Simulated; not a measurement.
The gradient vanishes at this geometry of SOF2 (point group C2v).

```xyz
4

S     -0.2478     0.0000     0.0000
F     -0.4755     0.0000     1.7106
F     -0.4755     0.0000    -1.7106
O      1.1988     0.0000     0.0000
```
Charge 0, spin multiplicity 1.

Problem. Minimum or saddle, according to PBE-D3(BJ)/def2-TZVP, restricted as run?

Solution. First-order saddle, 292i cm⁻¹. Harmonic wavenumbers (cm⁻¹): 292i, 314, 465, 508, 632, 1227. The lowest imaginary mode moves mainly S1, F2, F3. Stepping along it and relaxing lowers the energy by 37.0 kcal/mol: the bonds are kept, in a shape that is pyramidal, angles summing to 307° (that point against this one: F–S 1.63 against 1.73 Å; the F–S–F angle smaller by 71°), and the point group is then Cs (minimum). The finite-difference Hessian keeps the D3 coordination weights fixed.
